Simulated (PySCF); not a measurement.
## Correlation energy of At⁻ (astatine, charge -1)

[Rn], closed-shell 1S. Calculation: PySCF 2.14, in aug-cc-pVQZ-DK3 (10s9p7d4f2g, 118 functions); the spin-free X2C one-electron Hamiltonian (Gaussian nucleus). Frozen: [Xe] 4f14 5d10; 8 electrons correlated.

```csv
level,correlation energy (mhartree)
CCSD,-161.69
(T),-7.20
CCSD(T),-168.89
```

Diagnostics: T1 = 0.0054, D1 = 0.0120, largest double amplitude 0.030.

Is a single reference adequate?

Yes, within this model without spin-orbit coupling: T1 lies below 0.03 and no double amplitude reaches 0.07.
